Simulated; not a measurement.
Reactions of C₂H₈BFSi, SMILES `CB([SiH3])CF`.

Gas-phase electronic energies from the program, PBE0-D4/def2-TZVP geometries. CCSD(T)/CBS is the MP2 limit (def2-TZVPP, def2-QZVPP) plus CCSD(T) − MP2 in def2-TZVPP, frozen cores. This one scheme is used for every species. Double bonds are as drawn, so ΔE can hold a change between cis and trans. DFT in def2-TZVPP. B3LYP here is the variant with VWN-RPA as its local correlation; programs differ in this. No spin–orbit coupling; open shells (•) take unrestricted orbitals. Elements past krypton have def2 core potentials. For Te outer-core shells are correlated without core-valence functions, which leaves a few kJ/mol of doubt a bond. Each species was taken in one conformer, which may not be the lowest. Close contacts that the SMILES don't draw, and that count in the energies: Cl···B 2.32 Å in `CB([SiH3])CCl`.

```tsv
reaction	ωB97M-V (kcal/mol)	CCSD/CBS(def2) (kcal/mol)	B3LYP-D4 (kcal/mol)	PBE0-D4 (kcal/mol)	CCSD(T)/CBS(def2) (kcal/mol)
`CB([SiH3])CF` + `N=C=O` → `O=C=NCF` + `CB[SiH3]`	14.4	14.1	13.7	13.9	14.3
`CB([SiH3])CF` + `[SiH3]/C=C\CCl` → `CB([SiH3])CCl` + `FC/C=C/[SiH3]`	-3.9	-3.3	-2.6	-3.9	-3.9
`CB([SiH3])CF` → `BC(C)(F)[SiH3]`	8.3	10.1	9.9	10.2	9.1
`CB([SiH3])CF` → `BC(F)C[SiH3]`	8.4	8.9	10.2	11.1	8.6
`CB([SiH3])CF` + `ClB[TeH]` → `CB([SiH3])BCl` + `FC[TeH]`	27.1	26.8	25.6	26.7	26.9
`CB([SiH3])CF` + `OCF` → `FCO[SiH3]` + `CBCF`	-23.3	-23.6	-22.8	-19.2	-22.8
`CB([SiH3])CF` → `C[B][SiH3]`• + `[CH2]F`•	103.0	99.9	97.4	98.4	102.0
`CB([SiH3])CF` → `BC[SiH](C)F`	-62.6	-64.0	-60.0	-58.6	-63.8
`CB([SiH3])CF` + `COB(C)O` → `COB(C)O[SiH3]` + `CBCF`	-24.6	-25.4	-24.7	-21.0	-24.6
`CB([SiH3])CF` → `CB(F)[SiH3]` + `[CH2]` (triplet)	60.2	56.0	58.3	59.6	58.6
```

Largest T1 diagnostic: 0.018, for `N=C=O`.

Wall-clock times of runs on species here (3 to 15 atoms): PBE0-D4/def2-TZVPP single point (22 runs), 0.5 to 17 s each on 2 to 4 threads, plus one NVIDIA H100 GPU for one of the runs; PBE0-D4/def2-TZVP vibrational analysis (17 runs), 1.9 s to 5.4 min each on 2 to 4 threads. They ran on various AMD EPYC, Arm Neoverse and Intel Xeon processors (where recorded). Some hosts and some GPUs were shared, so the times are rough. The program was a development build.
